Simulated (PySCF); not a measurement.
C4H7GaGe.
Atom-mapped SMILES: `[CH:1]#[C:2][GaH:3]/[CH:4]=[CH:5]\[GeH3:6]` (hydrogens: H7 on C1; H8 on Ga3; H9 on C4; H10 on C5; H11, H12, H13 on Ge6)

Torsions of this conformer, `[CH:1]#[C:2][GaH:3]/[CH:4]=[CH:5]\[GeH3:6]`: C2–Ga3–C4–C5 -169°.

The closed-shell ground state was solved at several levels (PySCF, density fitting, gas phase). Geometry: GFN2-xTB, one conformer, isolated molecule. The calculation is non-relativistic and has no spin–orbit coupling, an omission that weighs most on gallium and germanium.

```tsv
level	basis functions	total energy (Eh)	HOMO (eV)	LUMO (eV)	gap (eV)	dipole (D)
PBE0/pcSseg-1	185	-4157.2249	-7.68	-2.10	5.58	0.81
B3LYP/pcJ-1 (pcSseg-1 on Ga, pcSseg-1 on Ge)	260	-4158.0850	-7.45	-2.31	5.14	0.86
```

(1) Estimate the row for PBE0/def2-SVPD, a basis of 212 functions; the other rows only guide the guess.

(2) How far do the dipole and the HOMO energy spread over the levels?

Results:

(1) Total energy -4157.0493 Eh, HOMO -7.66 eV, LUMO -2.09 eV, gap 5.57 eV, dipole 0.81 D.

(2) The dipole runs from 0.81 to 0.86 D (mean 0.83 D) and the HOMO from -7.68 to -7.45 eV.

Run times: 3 timed runs behind this (inputs of 13 atoms) needed 38 to 65 s of wall time each, on one thread of Intel Xeon Platinum 8488C. For example: PBE0/pcSseg-1 NMR shielding, 38 s; TDDFT PBE0/def2-SVPD, 39 s. The times give a sense of scale, and aren't a controlled comparison. The hosts were shared, so the times are rough.
